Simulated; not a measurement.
Calculated with an electronic-structure code (gas phase, PBE0-D4/def2-TZVP geometries, no zero-point term in ΔE). CCSD(T)/CBS adds triple-zeta CCSD(T) − MP2 to the extrapolated MP2 energy (def2 sets, frozen cores). DFT in def2-TZVPP. HSE06 is defined as in plane-wave codes. For Ga, Ge outer-core shells are correlated without core-valence functions, which leaves a few kJ/mol of doubt a bond. Scalar relativity is left out up to krypton. One conformer a species, not always the lowest.

Consider the substitution at a C–Ge bond: `C[CH2][Ge][CH2]C` + `[OH][Ga]([F])[Cl]` → `CC[O][Ga]([F])[Cl]` + `C[CH2][GeH]`.

`C[CH2][Ge][CH2]C`:

Cartesian coordinates in Å:
```
C 1.940 0.034 0.315
C 1.014 1.194 -0.061
Ge 0.042 0.647 -1.724
C -1.282 -0.620 -0.911
C -1.729 -0.459 0.532
H 2.604 -0.245 -0.510
H 2.585 0.291 1.162
H 1.378 -0.861 0.596
H 1.602 2.093 -0.263
H 0.330 1.419 0.762
H -2.141 -0.650 -1.591
H -0.791 -1.597 -1.058
H -2.218 0.505 0.697
H -2.444 -1.235 0.826
H -0.889 -0.516 1.228
```

`[OH][Ga]([F])[Cl]`:

Z-matrix (Å, degrees):
```
Ga
O 1 1.761
Cl 1 2.115 2 124.1
F 1 1.733 2 117.4 3 180.0
H 2 0.961 1 113.2 3 0.0
```

`CC[O][Ga]([F])[Cl]`:

Z-matrix (Å, degrees):
```
C
C 1 1.511
H 1 1.095 2 110.9
H 1 1.092 2 110.6 3 -120.8
H 1 1.093 2 110.6 3 119.2
O 2 1.420 1 112.4 3 64.9
H 2 1.097 1 110.1 3 -59.1
H 2 1.094 1 110.3 3 -177.3
Ga 6 1.758 2 121.9 1 -68.0
F 9 1.745 6 119.4 2 -6.2
Cl 9 2.105 6 122.1 2 175.1
```

`C[CH2][GeH]`:

Cartesian coordinates in Å:
```
C -0.530 0.792 -0.123
C 0.387 -0.359 -0.509
Ge 1.371 -1.322 0.932
H -1.063 1.199 -0.988
H 0.030 1.618 0.324
H -1.273 0.472 0.611
H 1.097 -0.066 -1.289
H -0.202 -1.182 -0.951
H 0.182 -1.152 1.992
```

```csv
level,ΔE (kJ/mol),difference from CCSD(T)/CBS
B97M-V,54.7,-16.5
ωB97X-V,59.1,-12.1
B2PLYP,62.3,-8.9
PBE-QIDH,69.3,-1.9
BLYP,53.0,-18.2
r2SCAN,63.5,-7.7
r2SCAN0,64.2,-7.0
HSE06,62.8,-8.4
CAM-B3LYP,53.3,-17.9
MP2/def2-SVP,54.5,-16.7
CCSD(T)/def2-SVP,42.3,-28.9
HF/def2-QZVPP,42.8,-28.4
MP2/def2-QZVPP,81.5,10.3
SCS-MP2/def2-QZVPP,71.7,0.5
HF/CBS(def2),42.8,-28.4
MP2/CBS(def2),82.9,11.7
CCSD(T)/CBS,71.2,0
```

**Question.** What do rigid-rotor, harmonic-oscillator terms from PBE0-D4/def2-TZVP frequencies (298.15 K, 1 bar) make of the CCSD(T)/CBS value? (An estimate is asked.)

**Answer.** Computed: ΔZPE = -5.3 kJ/mol, ΔH = +65.7 kJ/mol, ΔS = 0 J/(mol·K), ΔG = +65.7 kJ/mol. Modes under 50 cm⁻¹ make the entropy rough.

Largest T1 diagnostic among the species: 0.014.

In def2-TZVPP, CCSD(T) changes the Hartree–Fock value by +24.9 kJ/mol (the triples alone add +2.7 kJ/mol) and MP2 changes it by +36.6 kJ/mol. At CCSD(T), def2-SVP lies −28.9 kJ/mol from the extrapolated value and def2-TZVPP −3.3 kJ/mol.

CCSD(T)/CBS has its own doubt, a few kJ/mol and more with outer-core shells, so smaller differences from it don't rank the levels.

Wall times of runs on species here (5 to 15 atoms): PBE0-D4/def2-TZVPP single point (4 runs), 0.75 to 20 s each on 2 to 4 threads, plus one NVIDIA H100 GPU for 2 of the runs; CCSD(T)/def2-SVP single point (4 runs), 1.1 to 19 s each on 2 to 4 threads, plus one NVIDIA H100 GPU for 2 of the runs; B97M-V/def2-TZVPP single point (4 runs), 1.9 to 20 s each on 2 to 4 threads, plus one NVIDIA H100 GPU for 2 of the runs; MP2/def2-QZVPP single point (4 runs), 6 to 22 s each on 2 to 4 threads, plus one NVIDIA H100 GPU for 2 of the runs; PBE0-D4/def2-TZVP relaxation (4 runs), 7 to 35 s each on 2 to 4 threads, plus one NVIDIA H100 GPU for 2 of the runs; PBE0-D4/def2-TZVP vibrational analysis (4 runs), 28 s to 3.3 min each on 2 to 4 threads, plus one NVIDIA H100 GPU for 2 of the runs. They ran on AMD EPYC 7R13 or AMD EPYC 9R45 (where recorded). Some hosts and some GPUs were shared, and the program was a development build.
